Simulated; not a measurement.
Rf IV, configuration [Rn] 5f14 7s1 (the NIST ground configuration). All-electron calculation, Dirac Kohn-Sham, BP86, spin-unpolarised, spherical densities, finite nucleus; Fermi nuclear charge, rms radius 5.95 fm (estimated from 0.836 A^(1/3) + 0.57 fm). Program: a radial shooting solver on a logarithmic mesh with Libxc functionals.

Normalised radial functions P(r) = r R(r) (large component), r in bohr:

r	6d3/2
0.001222	0.0001
0.001434	0.0001
0.00167	0.0001
0.001944	0.0002
0.002281	0.0003
0.002655	0.0004
0.003116	0.0005
0.003628	0.0008
0.004223	0.0011
0.004956	0.0015
0.005769	0.0022
0.006716	0.0031
0.007882	0.0044
0.009176	0.0062
0.01077	0.0089
0.01254	0.0124
0.01459	0.0173
0.01713	0.0243
0.01994	0.0333
0.0234	0.0455
0.02724	0.0604
0.03171	0.0784
0.03721	0.1004
0.04332	0.1231
0.05043	0.1452
0.05918	0.1637
0.06889	0.1714
0.08085	0.1627
0.09412	0.1325
0.1096	0.0779
0.1286	-0.0031
0.1497	-0.0922
0.1743	-0.1746
0.2045	-0.2285
0.2381	-0.2253
0.2794	-0.1519
0.3252	-0.0233
0.3786	0.1334
0.4443	0.2795
0.5173	0.3517
0.607	0.3227
0.7067	0.1925
0.8227	-0.0119
0.9654	-0.2605
1.124	-0.4824
1.308	-0.6548
1.535	-0.7599
1.787	-0.7807
2.098	-0.7267
2.442	-0.6209
2.843	-0.4849
3.336	-0.3355
3.884	-0.2095
4.521	-0.1141
5.306	-0.0511
6.177	-0.0200
7.249	-0.0060
8.438	-0.0015

6d3/2 (empty): eigenvalue -27.880 eV, 3 radial nodes at r = 0.128, 0.333, 0.816 bohr, <r> = 2.06 bohr, 90 % of the charge inside 3.07 bohr.

The run behind this took 0.24 s of wall time on one thread (processor not recorded).
